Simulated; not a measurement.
# Nudged elastic band run: CH₃OSi₂, charge -1

The input (input.yaml):

```yaml
crystal:
  periodic: [false, false, false]
  atoms:
    - { symbol: C, position_ang: [-1.016218, 1.51872, -0.299202] }
    - { symbol: Si, position_ang: [-0.084202, 0.475909, 0.801148] }
    - { symbol: Si, position_ang: [-0.07169, -1.906589, 0.695633] }
    - { symbol: O, position_ang: [1.625448, -2.294306, 0.2595] }
    - { symbol: H, position_ang: [-1.152781, 2.580183, -0.078866] }
    - { symbol: H, position_ang: [-1.45194, 1.20013, -1.246879] }
    - { symbol: H, position_ang: [2.151384, -1.574046, -0.131334] }
total_charge: -1
magnetization:
  spin_polarized: true
basis:
  gaussian: { orbitals: "6-31G" }
hamiltonian:
  xc: pbe0
neb:
  order_check: false
  images: 7
  f_tol: 0.05
  max_iterations: 51
  final_atoms:
    - { symbol: C, position_ang: [-0.92192011, 1.29786989, -0.20699656] }
    - { symbol: Si, position_ang: [0.29395848, 1.04170871, 1.09353939] }
    - { symbol: Si, position_ang: [0.9014136, -1.16972268, 0.27256745] }
    - { symbol: O, position_ang: [0.38382261, -2.06717872, -0.99558304] }
    - { symbol: H, position_ang: [-1.49252347, 2.23118017, -0.24357104] }
    - { symbol: H, position_ang: [-1.16850004, 0.59451685, -1.00353757] }
    - { symbol: H, position_ang: [2.00374993, -1.92837322, 1.08358137] }
  initial_path:
    images:
      - { positions_ang: [[-1.016218, 1.51872, -0.299202], [-0.084202, 0.475909, 0.801148], [-0.07169, -1.906589, 0.695633], [1.625448, -2.294306, 0.2595], [-1.152781, 2.580183, -0.078866], [-1.45194, 1.20013, -1.246879], [2.151384, -1.574046, -0.131334]] }
      - { positions_ang: [[-1.0223767, 1.57034514, -0.31967479], [-0.14013081, 0.40700438, 0.64772168], [0.07745477, -1.86052241, 0.70154492], [1.79522776, -2.11761956, 0.35726194], [-1.23308154, 2.55007122, 0.01846829], [-1.46013307, 1.35459039, -1.28068712], [1.98304058, -1.90386816, -0.12463492]] }
      - { positions_ang: [[-1.02853539, 1.62197027, -0.34014757], [-0.19605962, 0.33809976, 0.49429535], [0.22659954, -1.81445583, 0.70745684], [1.96500752, -1.94093311, 0.45502389], [-1.31338209, 2.51995945, 0.11580257], [-1.46832613, 1.50905078, -1.31449523], [1.81469716, -2.23369031, -0.11793585]] }
      - { positions_ang: [[-1.03469409, 1.67359541, -0.36062036], [-0.25198843, 0.26919513, 0.34086903], [0.37574432, -1.76838924, 0.71336876], [2.13478728, -1.76424667, 0.55278583], [-1.39368263, 2.48984767, 0.21313686], [-1.4765192, 1.66351117, -1.34830335], [1.64635375, -2.56351247, -0.11123677]] }
      - { positions_ang: [[-1.04085278, 1.72522054, -0.38109315], [-0.30791724, 0.20029051, 0.18744271], [0.52488909, -1.72232265, 0.71928068], [2.30456704, -1.58756023, 0.65054777], [-1.47398318, 2.45973589, 0.31047114], [-1.48471226, 1.81797156, -1.38211147], [1.47801033, -2.89333463, -0.1045377]] }
      - { positions_ang: [[-1.01111962, 1.61838288, -0.337569], [-0.15744831, 0.41064506, 0.41396688], [0.61902022, -1.58417266, 0.60760238], [1.82438093, -1.70746485, 0.23901507], [-1.47861825, 2.40259696, 0.1719606], [-1.40565921, 1.51210788, -1.28746799], [1.60944523, -2.65209428, 0.19249207]] }
      - { positions_ang: [[-0.98138645, 1.51154522, -0.29404485], [-0.00697938, 0.62099961, 0.64049105], [0.71315135, -1.44602267, 0.49592407], [1.34419482, -1.82736948, -0.17251764], [-1.48325332, 2.34545803, 0.03345005], [-1.32660615, 1.20624421, -1.19282452], [1.74088013, -2.41085392, 0.48952184]] }
      - { positions_ang: [[-0.95165328, 1.40470755, -0.25052071], [0.14348955, 0.83135416, 0.86701522], [0.80728248, -1.30787268, 0.38424576], [0.86400872, -1.9472741, -0.58405034], [-1.4878884, 2.2883191, -0.10506049], [-1.2475531, 0.90038053, -1.09818104], [1.87231503, -2.16961357, 0.7865516]] }
      - { positions_ang: [[-0.92192011, 1.29786989, -0.20699656], [0.29395848, 1.04170871, 1.09353939], [0.9014136, -1.16972268, 0.27256745], [0.38382261, -2.06717872, -0.99558304], [-1.49252347, 2.23118017, -0.24357104], [-1.16850004, 0.59451685, -1.00353757], [2.00374993, -1.92837322, 1.08358137]] }
```

Command:

```bash
$ dft run input.yaml --threads 1 --pin off --max-ram 2048MiB --backend cpu --events-out ev --progress --plain --runs-dir out
```

Output, in part (warnings, iteration lines):

```
NEB end point (image 0): max|allowed force component| = 1.668e-2 eV/Å (the criterion of neb.relax_end_points is 1.000e-2)
NEB end point (image 8): max|allowed force component| = 9.225e-3 eV/Å (the criterion of neb.relax_end_points is 1.000e-2)
NEB iter   1: max|band force component| = 1.213e2 eV/Å  barrier→ = 36.2031 eV  barrier← = 36.3628 eV  Δτ_max = 0.2000 Å  (691 SCF iters)
NEB iter   2: max|band force component| = 6.132e1 eV/Å  barrier→ = 7.5395 eV  barrier← = 7.6992 eV  Δτ_max = 0.1994 Å  (394 SCF iters)
NEB iter   3: max|band force component| = 2.488e1 eV/Å  barrier→ = 3.9164 eV  barrier← = 4.0761 eV  Δτ_max = 0.1968 Å  (411 SCF iters)
NEB iter   4: max|band force component| = 9.306e0 eV/Å  barrier→ = 2.2897 eV  barrier← = 2.4495 eV  Δτ_max = 0.1993 Å  (443 SCF iters)
NEB iter   5: max|band force component| = 4.006e0 eV/Å  barrier→ = 1.8505 eV  barrier← = 2.0102 eV  Δτ_max = 0.2000 Å  (641 SCF iters)
NEB iter   6: max|band force component| = 5.050e0 eV/Å  barrier→ = 1.6019 eV  barrier← = 1.7616 eV  Δτ_max = 0.1026 Å  (470 SCF iters)
NEB iter   7: max|band force component| = 3.747e0 eV/Å  barrier→ = 1.2901 eV  barrier← = 1.4498 eV  Δτ_max = 0.1010 Å  (444 SCF iters)
NEB iter   8: max|band force component| = 2.577e0 eV/Å  barrier→ = 0.8919 eV  barrier← = 1.0516 eV  Δτ_max = 0.1028 Å  (479 SCF iters)
NEB iter   9: max|band force component| = 2.758e0 eV/Å  barrier→ = 0.7807 eV  barrier← = 0.9404 eV  Δτ_max = 0.0504 Å  (473 SCF iters)
NEB iter  10: max|band force component| = 1.014e0 eV/Å  barrier→ = 0.7110 eV  barrier← = 0.8707 eV  Δτ_max = 0.1027 Å  (414 SCF iters)
NEB iter  11: max|band force component| = 1.339e0 eV/Å  barrier→ = 0.6814 eV  barrier← = 0.8411 eV  Δτ_max = 0.0506 Å  (382 SCF iters)
NEB iter  12: max|band force component| = 1.447e0 eV/Å  barrier→ = 0.6486 eV  barrier← = 0.8083 eV  Δτ_max = 0.0251 Å  (394 SCF iters)
NEB iter  13: max|band force component| = 1.188e0 eV/Å  barrier→ = 0.6340 eV  barrier← = 0.7937 eV  Δτ_max = 0.0251 Å  (370 SCF iters)
NEB iter  14: max|band force component| = 6.956e-1 eV/Å  barrier→ = 0.6113 eV  barrier← = 0.7710 eV  Δτ_max = 0.0503 Å  (389 SCF iters)
NEB iter  15: max|band force component| = 5.858e-1 eV/Å  barrier→ = 0.6110 eV  barrier← = 0.7707 eV  Δτ_max = 0.0501 Å  (389 SCF iters)
NEB iter  16: max|band force component| = 6.538e-1 eV/Å  barrier→ = 0.6208 eV  barrier← = 0.7805 eV  Δτ_max = 0.0251 Å  (375 SCF iters)
NEB iter  17: max|band force component| = 5.245e-1 eV/Å  barrier→ = 0.6225 eV  barrier← = 0.7822 eV  Δτ_max = 0.0250 Å  (394 SCF iters)
NEB iter  18: max|band force component| = 5.470e-1 eV/Å  barrier→ = 0.6232 eV  barrier← = 0.7829 eV  Δτ_max = 0.0251 Å  (424 SCF iters)
NEB iter  19: max|band force component| = 5.555e-1 eV/Å  barrier→ = 0.6267 eV  barrier← = 0.7864 eV  Δτ_max = 0.0250 Å  (398 SCF iters)
NEB iter  20: max|band force component| = 5.627e-1 eV/Å  barrier→ = 0.6287 eV  barrier← = 0.7884 eV  Δτ_max = 0.0502 Å  (409 SCF iters)
NEB iter  21: max|band force component| = 5.149e-1 eV/Å  barrier→ = 0.6375 eV  barrier← = 0.7972 eV  Δτ_max = 0.0502 Å  (394 SCF iters)
NEB iter  22: max|band force component| = 1.355e0 eV/Å  barrier→ = 0.6453 eV  barrier← = 0.8050 eV  CI = image 6  Δτ_max = 0.0501 Å  (394 SCF iters)
NEB iter  23: max|band force component| = 2.261e0 eV/Å  barrier→ = 0.7686 eV  barrier← = 0.9283 eV  CI = image 6  Δτ_max = 0.0507 Å  (371 SCF iters)
NEB iter  24: max|band force component| = 2.379e0 eV/Å  barrier→ = 0.9364 eV  barrier← = 1.0962 eV  CI = image 6  Δτ_max = 0.0991 Å  (386 SCF iters)
NEB iter  25: max|band force component| = 2.557e0 eV/Å  barrier→ = 1.3220 eV  barrier← = 1.4817 eV  CI = image 6  Δτ_max = 0.1949 Å  (411 SCF iters)
NEB iter  26: max|band force component| = 1.675e0 eV/Å  barrier→ = 2.0139 eV  barrier← = 2.1736 eV  CI = image 6  Δτ_max = 0.1887 Å  (403 SCF iters)
NEB iter  27: max|band force component| = 1.375e0 eV/Å  barrier→ = 2.1969 eV  barrier← = 2.3566 eV  CI = image 6  Δτ_max = 0.1004 Å  (396 SCF iters)
NEB iter  28: max|band force component| = 1.177e0 eV/Å  barrier→ = 2.2158 eV  barrier← = 2.3756 eV  CI = image 6  Δτ_max = 0.0996 Å  (394 SCF iters)
NEB iter  29: max|band force component| = 7.566e-1 eV/Å  barrier→ = 2.1729 eV  barrier← = 2.3326 eV  CI = image 6  Δτ_max = 0.1004 Å  (421 SCF iters)
NEB iter  30: max|band force component| = 7.188e-1 eV/Å  barrier→ = 2.1206 eV  barrier← = 2.2803 eV  CI = image 6  Δτ_max = 0.0993 Å  (365 SCF iters)
NEB iter  31: max|band force component| = 3.566e-1 eV/Å  barrier→ = 2.1019 eV  barrier← = 2.2616 eV  CI = image 6  Δτ_max = 0.0924 Å  (361 SCF iters)
NEB iter  32: max|band force component| = 1.065e0 eV/Å  barrier→ = 2.0855 eV  barrier← = 2.2452 eV  CI = image 6  Δτ_max = 0.0977 Å  (510 SCF iters)
NEB iter  33: max|band force component| = 1.020e0 eV/Å  barrier→ = 2.0658 eV  barrier← = 2.2255 eV  CI = image 6  Δτ_max = 0.0504 Å  (514 SCF iters)
NEB iter  34: max|band force component| = 6.384e-1 eV/Å  barrier→ = 2.0559 eV  barrier← = 2.2157 eV  CI = image 6  Δτ_max = 0.0501 Å  (473 SCF iters)
NEB iter  35: max|band force component| = 3.292e-1 eV/Å  barrier→ = 2.0508 eV  barrier← = 2.2106 eV  CI = image 6  Δτ_max = 0.0503 Å  (390 SCF iters)
NEB iter  36: max|band force component| = 2.910e-1 eV/Å  barrier→ = 2.0472 eV  barrier← = 2.2069 eV  CI = image 6  Δτ_max = 0.0500 Å  (385 SCF iters)
NEB iter  37: max|band force component| = 3.445e-1 eV/Å  barrier→ = 2.0435 eV  barrier← = 2.2033 eV  CI = image 6  Δτ_max = 0.0250 Å  (391 SCF iters)
NEB iter  38: max|band force component| = 3.241e-1 eV/Å  barrier→ = 2.0407 eV  barrier← = 2.2004 eV  CI = image 6  Δτ_max = 0.0126 Å  (370 SCF iters)
NEB iter  39: max|band force component| = 1.271e-1 eV/Å  barrier→ = 2.0395 eV  barrier← = 2.1992 eV  CI = image 6  Δτ_max = 0.0250 Å  (357 SCF iters)
NEB iter  40: max|band force component| = 1.280e-1 eV/Å  barrier→ = 2.0379 eV  barrier← = 2.1976 eV  CI = image 6  Δτ_max = 0.0125 Å  (378 SCF iters)
NEB iter  41: max|band force component| = 1.853e-1 eV/Å  barrier→ = 2.0378 eV  barrier← = 2.1975 eV  CI = image 6  Δτ_max = 0.0063 Å  (384 SCF iters)
NEB iter  42: max|band force component| = 1.303e-1 eV/Å  barrier→ = 2.0373 eV  barrier← = 2.1970 eV  CI = image 6  Δτ_max = 0.0063 Å  (340 SCF iters)
NEB iter  43: max|band force component| = 1.020e-1 eV/Å  barrier→ = 2.0371 eV  barrier← = 2.1968 eV  CI = image 6  Δτ_max = 0.0062 Å  (362 SCF iters)
NEB iter  44: max|band force component| = 1.061e-1 eV/Å  barrier→ = 2.0370 eV  barrier← = 2.1967 eV  CI = image 6  Δτ_max = 0.0031 Å  (354 SCF iters)
NEB iter  45: max|band force component| = 6.011e-2 eV/Å  barrier→ = 2.0370 eV  barrier← = 2.1967 eV  CI = image 6  Δτ_max = 0.0063 Å  (356 SCF iters)
NEB iter  46: max|band force component| = 7.232e-2 eV/Å  barrier→ = 2.0370 eV  barrier← = 2.1967 eV  CI = image 6  Δτ_max = 0.0063 Å  (338 SCF iters)
NEB iter  47: max|band force component| = 1.092e-1 eV/Å  barrier→ = 2.0369 eV  barrier← = 2.1967 eV  CI = image 6  Δτ_max = 0.0031 Å  (343 SCF iters)
NEB iter  48: max|band force component| = 6.636e-2 eV/Å  barrier→ = 2.0369 eV  barrier← = 2.1967 eV  CI = image 6  Δτ_max = 0.0063 Å  (340 SCF iters)
NEB iter  49: max|band force component| = 8.621e-2 eV/Å  barrier→ = 2.0369 eV  barrier← = 2.1967 eV  CI = image 6  Δτ_max = 0.0031 Å  (360 SCF iters)
NEB iter  50: max|band force component| = 5.915e-2 eV/Å  barrier→ = 2.0369 eV  barrier← = 2.1967 eV  CI = image 6  Δτ_max = 0.0063 Å  (368 SCF iters)
NEB iter  51: max|band force component| = 5.712e-2 eV/Å  barrier→ = 2.0369 eV  barrier← = 2.1967 eV  CI = image 6  Δτ_max = 0.0125 Å  (345 SCF iters)
Error: NEB band did not converge after 51 iterations: max|band force component| = 5.71e-2 eV/Å (threshold 5.0e-2); raise `neb.max_iterations` in a new run, which can start from the last band evaluated (`neb.initial_path`, with `crystal.atoms` and `neb.final_atoms` set to its first and last images), …
```

It did not converge within its limit. The band didn't meet its force threshold, so its energies are provisional: the largest band force was still 0.06 eV/Å, and over the last iterations the top stayed at 2.04 eV. Limits of this set-up: no polarisation functions, an anion without diffuse functions.

Final band (atoms are numbered from 1 in the order of the input):

| image | path coordinate (Å) | energy (eV) | O4–H7 (Å) | Si3–H7 (Å) |
| --- | --- | --- | --- | --- |
| 0 | 0.00 | 0.00 | 0.97 | 2.40 |
| 1 | 1.06 | 0.13 | 0.96 | 2.51 |
| 2 | 2.12 | 0.09 | 0.97 | 2.35 |
| 3 | 3.17 | 0.15 | 0.97 | 2.35 |
| 4 | 4.22 | 0.23 | 0.97 | 2.35 |
| 5 | 5.27 | 0.19 | 0.97 | 2.34 |
| 6 | 6.32 | 2.04 | 1.47 | 1.61 |
| 7 | 7.29 | 0.12 | 2.43 | 1.54 |
| 8 | 8.26 | -0.16 | 2.64 | 1.56 |

Run time: 25 min on 1 thread of Intel(R) Xeon(R) Processor @ 2.70GHz, with other jobs on the host, peak memory 0.18 GiB.
